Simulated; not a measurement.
Results of a calculation; reference values are marked as such.
The argon ion Ar3+, configuration [He] 2s2 2p5.75 3s2 3p3 4s0.25 (fractional occupations, a model configuration).

Level of theory: Dirac Kohn-Sham, PBE, spin-unpolarised, spherical densities, finite nucleus; open shells are shared between the two j in proportion to 2j + 1; Fermi nuclear charge, rms radius 3.4274 fm (a radial shooting solver on a logarithmic mesh with Libxc functionals).

Energy parts (hartree):
total: -523.62944
kinetic: 526.91934
electron-nucleus: -1221.88117
Hartree: 200.37229
exchange-correlation: -29.03990

Orbitals (lengths in bohr, moments of r in powers of bohr; <r^-3> diverges for s and p1/2; r(90%) holds 90 % of the orbital's charge):
orbital     occ.  eigenvalue (hartree)   <r^-3>   <1/r>  r(90%)      <r^4>
1s1/2          2             -116.9765        -   17.70   0.153  0.0002520
2s1/2          2             -13.00306        -   3.584   0.641    0.07169
2p1/2    1.91667             -10.62337        -   3.503   0.614    0.06146
2p3/2    3.83333             -10.53959    127.6   3.473   0.617    0.06280
3s1/2          2              -2.51207        -   1.098    1.88      5.334
3p1/2          1              -1.93569        -  0.9994    2.06      7.625
3p3/2          2              -1.92603    14.79  0.9942    2.07      7.742
3d3/2          0              -1.09607    1.091  0.7746    2.58      18.40
3d5/2          0              -1.09535    1.086  0.7739    2.58      18.45
4s1/2       0.25              -0.83656        -  0.4382    4.42      164.4
4p1/2          0              -0.68573        -  0.3925    4.96      257.9
4p3/2          0              -0.68380    2.958  0.3912    4.97      260.6
4f5/2          0              -0.35788  0.02570  0.2482    6.78      876.9
4f7/2          0              -0.35787  0.02569  0.2481    6.78      877.0

The highest occupied level is 4s1/2 at -22.764 eV. The configuration is held as typed, so some empty levels lie below it. Summed over all electrons, <r^2> = 14.27 bohr^2, which gives a Langevin (diamagnetic) susceptibility term of -11.3 x 10^-6 cm^3/mol. The electron density at the nucleus is 4352 e/bohr^3. The density falls to 0.001 e/bohr^3 at r = 3.29 bohr.

Run time: the run behind this needed 0.1 s on one thread (processor not recorded).
